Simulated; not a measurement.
The nitrogen ion N+, configuration [He] 2s2 2p2. Calculated with a radial shooting solver on a logarithmic mesh with Libxc functionals: scalar-relativistic Kohn-Sham, OLYP, spin-unpolarised, spherical densities, point nucleus.

Normalised radial functions P(r) = r R(r), r in bohr:

r            1s       2s      2p
0.01819  0.5646   0.1365  0.0035
0.02239  0.6749   0.1630  0.0053
0.02757  0.8013   0.1933  0.0079
0.03394  0.9434   0.2271  0.0117
0.04146  1.0934   0.2624  0.0169
0.05104  1.2593   0.3008  0.0248
0.06284  1.4286   0.3386  0.0362
0.07737  1.5911   0.3726  0.0523
0.09526  1.7325   0.3977  0.0747
0.1164   1.8324   0.4075  0.1041
0.1433   1.8800   0.3952  0.1449
0.1764   1.8524   0.3514  0.1983
0.2172   1.7376   0.2681  0.2660
0.2674   1.5352   0.1398  0.3482
0.3266   1.2728  -0.0256  0.4398
0.4021   0.9612  -0.2329  0.5437
0.495    0.6536  -0.4580  0.6496
0.6095   0.3929  -0.6734  0.7476
0.7504   0.2029  -0.8417  0.8197
0.9239   0.0869  -0.9271  0.8479
1.128    0.0311  -0.9110  0.8212
1.389    0.0081  -0.7951  0.7342
1.711    0.0015  -0.6091  0.5980
2.106    0.0002  -0.4055  0.4400
2.593    0.0000  -0.2329  0.2917
3.167    0.0000  -0.1166  0.1752
3.9      0.0000  -0.0457  0.0871
4.801    0.0000  -0.0134  0.0344

1s: eigenvalue -402.23 eV, 0 radial nodes, <r> = 0.229 bohr, 90 % of the charge inside 0.410 bohr. 2s: eigenvalue -32.613 eV, 1 radial node at r = 0.317 bohr, <r> = 1.24 bohr, 90 % of the charge inside 1.96 bohr. 2p: eigenvalue -20.587 eV, 0 radial nodes, <r> = 1.28 bohr, 90 % of the charge inside 2.17 bohr.

Time and hardware: the run behind this took 0.05 s (wall time) on one thread (processor not recorded).
